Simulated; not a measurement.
Species: P XI. Configuration: [He] 2s2 2p1.

All-electron calculation, non-relativistic Kohn-Sham, PBE, spin-unpolarised, spherical densities, point nucleus. Program: a radial shooting solver on a logarithmic mesh with Libxc functionals.

Energy parts (eV):
total: -7511.016
kinetic: 7507.232
electron-nucleus: -15876.982
Hartree: 1219.432
exchange-correlation: -360.698

Orbitals (lengths in bohr, moments of r in powers of bohr; <r^-3> diverges for s and p1/2; r(max) is where P^2 peaks):
orbital  occ.  eigenvalue (eV)   r(max)  <r^-3>    <r^2>
1s          2        -2489.035  0.06793       -  0.01435
2s          2        -482.7398   0.3874       -   0.2429
2p          1        -448.6316   0.3135   90.86   0.1925
3s          0        -189.2541    1.045       -    1.379
3p          0        -179.0108    1.008   22.89    1.316

The highest occupied level is 2p at -448.63 eV. Summed over all electrons, <r^2> = 0.7070 bohr^2, which gives a Langevin (diamagnetic) susceptibility term of -0.56 x 10^-6 cm^3/mol. For comparison, the ionisation energy in NIST's Atomic Spectra Database is 479.44 eV (semi-empirical). In exact Kohn-Sham theory the highest level is minus the ionisation energy, but local and semilocal functionals leave it too shallow, through self-interaction and a potential that decays too fast; potentials with the right tail come closer. Virial ratio -V/T = 2.00050.

Beside tabulated values, note that spin-unpolarised runs miss the spin-polarisation part of the exchange energy of open shells.

The calculation behind this took 0.05 s (wall time) on one thread (processor not recorded).
